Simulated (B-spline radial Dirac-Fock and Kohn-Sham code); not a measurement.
# Cf³⁺: non-radiative channels of the N1 vacancy

System: Cf³⁺ in the configuration [Rn] 5f9.

Calculated with a radial finite-basis atomic code, using a relativistic independent-particle model: LDA orbitals of the hole state, radiative multipoles to third order, Auger rates from the Coulomb interaction with a continuum orbital, Dirac-Fock energies. Kinetic energies are configuration averages from the vacuum level; the two-hole energies are estimated from single-hole states.

```
transition  kinetic energy (eV)  width (meV)  share (%)
   N1-N2O5                 3.78         2100       14.8
   N1-N3O1                38.91          792        5.6
   N1-N3O2                118.5          989        7.0
   N1-N2O6                133.8          644        4.6
   N1-N2O7                135.6          706        5.0
   N1-N3O3                204.5          762        5.4
   N1-N3O4                323.9          640        4.5
   N1-N3O5                337.2          794        5.6
   N1-N4O1                339.5          342        2.4
   N1-N5O1                399.4          471        3.3
   N1-N6N7                681.3          330        2.3
   N1-N7N7                698.4          293        2.1
   N1-N6O1                797.2          408        2.9
   N1-N7O1                813.1          526        3.7
   N1-N6O3                962.6          289        2.0
   N1-N7O3                978.6          287        2.0
```

Coster-Kronig rates are the weakest part of this model and often come out 1.5 to 2.5 times too large. Channels within a few eV of threshold rest on estimated energies and may be closed in reality. The listed channels hold 73 % of the non-radiative rate. Summed by principal shells, of 14.1 eV in all: NNO 78.1 %, NNP 10.0 %, NNN 8.0 %, NOO 3.3 %, NOP 0.6 %.
